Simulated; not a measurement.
`[GaH2][N]1BC1` + H₂O → `[OH][GaH2]` + `B1CN1` at 400 K and 1 bar (formal hydrolysis of a Ga–N bond).

Program: an electronic-structure code. Geometries: PBE0-D4/def2-TZVP. ΔE: electronic, gas phase. CCSD(T)/CBS is the MP2 limit (def2-TZVPP, def2-QZVPP) plus CCSD(T) − MP2 in def2-TZVPP, frozen cores. This one scheme is used for every species. For Ga outer-core shells are correlated without core-valence functions, which leaves a few kJ/mol of doubt a bond. Scalar relativity is left out up to krypton.

```csv
species,CCSD(T)/CBS energy (Eh),H − E (kJ/mol),S (J/(mol·K))
`[GaH2][N]1BC1`,-2044.47092,179.4,349.7
H₂O,-76.37941,69.8,198.6
`[OH][GaH2]`,-2000.92981,89.0,281.3
`B1CN1`,-119.91915,159.9,273.3
```

H − E and S are ideal-gas, rigid-rotor, harmonic terms from PBE0-D4/def2-TZVP. 1 Eh = 2625.50 kJ/mol, R = 8.31446 J/(mol·K).

Problem. By hand: ΔE, ΔH, ΔS and ΔG.

Solution. ΔE = (-2000.92981) + (-119.91915) − (-2044.47092) − (-76.37941) = 0.00137 Eh = 3.6 kJ/mol. Δ(H − E) = 89.0 + 159.9 − 179.4 − 69.8 = -0.3, so ΔH = 3.3 kJ/mol. ΔS = 281.3 + 273.3 − 349.7 − 198.6 = 6.3 J/(mol·K). ΔG = 3.3 − 400 × (6.3)/1000 = 0.8 kJ/mol.

Problem. By hand: the equilibrium constant, and the temperature at which ΔG would vanish if ΔH and ΔS stayed fixed.

Solution. log₁₀ K = −ΔG/(RT ln 10) = -0.1. ΔG = 0 at ΔH/ΔS = 524 K, though so small a ΔH makes that figure unsure.

TΔS isn't small against ΔH here. The sign of ΔG lies within the doubt. A doubt of 5 kJ/mol in ΔE shifts log₁₀ K by 0.7 here. These are equilibria of isolated gas molecules and say nothing of rates. Largest T1 diagnostic: 0.015 (customary marks: 0.02 for closed shells, 0.045 for open ones).

Wall times of runs on species here (3 to 9 atoms): PBE0-D4/def2-TZVPP single point (4 runs), 0.2 to 4.2 s each; PBE0-D4/def2-TZVP relaxation (4 runs), 0.8 to 68 s each; CCSD(T)/def2-TZVPP single point (4 runs), 0.3 s to 2.3 min each; PBE0-D4/def2-TZVP vibrational analysis (4 runs), 0.8 s to 3.1 min each. They ran on 2 threads of Arm Neoverse V1 or Intel Xeon Platinum 8581C (where recorded). Some hosts were shared, so the times are rough. The program was a development build.
